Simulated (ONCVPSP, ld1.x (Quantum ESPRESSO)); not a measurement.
Pseudopotentials across the periodic table

Generated with ld1.x 7.5 (TM, RRKJ, ultrasoft, PAW), atompaw 4.2 or ONCVPSP 4.0.1. The cutoff is in Ry: for ld1.x and atompaw files where the sum of valence levels is converged to 10 mRy in a Bessel basis, for ONCV files where the hardest occupied wave has 1 mHa per electron of residual kinetic energy. The error is the largest all-electron minus pseudo excitation energy over each file’s own test configurations (ionisations up to +4, promotions, holes and added fractions of an electron), all of which were solved. The labels leave out finer settings (local radius, basis sizes, second energies), which also bear on the numbers. Spin-polarised tests are not counted. The rows are a selection from randomly drawn settings: files with unsolved tests, undetermined cutoffs or missed reference levels are left out.

A true bound ghost makes a file unfit for plane-wave use even where its test errors are small: the radial tests pick states by their node count and pass the ghost by.

```csv
element,potential,cutoff (Ry),largest error (meV),bound ghosts
C,"PAW, LDA (PZ), non-relativistic, rc 1.10/1.65 (sp), local smoothed, core correction yes, reference 2s2 2p1",25,-15,none
Si,"TM, PBEsol, fully relativistic, rc 1.75/1.55/1.30 (spd), local p, core correction yes, reference 3s2 3p2",30,+41,none
Ti,"ONCV, PBEsol, scalar-relativistic, rc 1.90/1.70/2.00 (spd), local p, core correction yes, reference 3s2 3p6 3d2 4s2, qcut 6/10/7.7, projectors 2/0/1",45,+76,none
Cu,"ONCV, LDA (Perdew-Wang 92), scalar-relativistic, rc 0.95/1.10/1.50 (spd), local smoothed, core correction yes, reference 3s2 3p6 3d10, qcut 16.7/13.8/8.6, projectors 3/1/2",170,-351,none
As,"PAW, PBEsol, scalar-relativistic, rc 1.90/1.55/1.70 (spd), local smoothed, core correction yes, reference 4s2 4p3",15,-145,none
I,"ONCV, LDA (Perdew-Wang 92), fully relativistic, rc 1.80/1.80/1.10 (spd), local smoothed, core correction no, reference 4d10 5s2 5p3.5, qcut 2.8/5.3/15.3, projectors 3/2/3",147,+2.3,"s, p3/2, p1/2"
Bi,"ONCV, PBE, non-relativistic, rc 1.85/2.05/1.75 (spd), local smoothed, core correction yes, reference 5d10 6s2 6p2.75, qcut 3/3.4/8, projectors 3/3/2",49,-2.6,"s, p"
Np,"ONCV, PBEsol, fully relativistic, rc 2.65/2.70/3.20/1.75 (spdf), local smoothed, core correction yes, reference 5f4 6s2 6p6 6d1 7s1, qcut 3.8/5.7/5.1/10.4, projectors 2/2/1/1",78,-4.6,s
```

(1) Fill in the row for Sb: ONCV, LDA (Perdew-Wang 92), scalar-relativistic, rc 1.55/1.35/0.95/1.60 (spdf), local d, core correction yes, reference 4s2 4p6 4d10 5s2 5p3, qcut 6/9.7/10.9/6.7, projectors 2/2/0/3.

## Answers

(1) cutoff 100 Ry, largest error -27 meV, bound ghosts: f.

Timing: 9 timed runs behind this took 2 to 10 s of wall time each (median 4.4 s), on one thread (processor not recorded).
